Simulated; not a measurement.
CH2ClNSi (`N#C[SiH2]Cl`). The species carries charge 0 and has multiplicity 1. The structure was optimised at the PBE0-D4/def2-TZVP level.

```xyz
6

N    -0.346    0.214    2.414
C    -0.151    0.117    1.283
Si    0.191   -0.033   -0.524
Cl   -1.575   -0.336   -1.486
H     1.080   -1.194   -0.716
H     0.802    1.233   -0.971
```

**Question.** What is the dipole moment at PBE/def2-TZVPP? (An estimate is asked.)

**Answer.** The calculation gave: 2.99 D, with components (1.24, -0.14, -2.72) D in this frame, pointing from negative to positive charge.

**Question.** And with r2SCAN, B3LYP, ωB97M-V? (An estimate is asked.)

**Answer.** Computed: r2SCAN 3.04 D, B3LYP 3.09 D, ωB97M-V 3.08 D.

**Question.** Give the Mulliken charges with PBE, ωB97M-V, r2SCAN in def2-TZVPP. (Estimate.)

**Answer.** Computed: 
```
atom    PBE  ωB97M-V  r2SCAN
  N1   0.04    -0.02   -0.06
  C2  -0.24    -0.22   -0.20
 Si3   0.43     0.39    0.55
 Cl4  -0.18    -0.17   -0.21
  H5  -0.03     0.01   -0.04
  H6  -0.03     0.01   -0.04
```

B3LYP here is the variant with VWN-RPA as its local correlation; programs differ in this.

Wall-clock times of runs on this molecule (6 atoms): PBE0-D4/def2-TZVPP single point, 2.1 s; B97M-V/def2-TZVPP single point, 4.6 s; wB97M-V/def2-TZVPP single point, 6.5 s; PBE0-D4/def2-TZVP relaxation, 15 s; PBE0-D4/def2-TZVP vibrational analysis, 52 s. They ran on 2 threads (processor not recorded). The program was a development build.
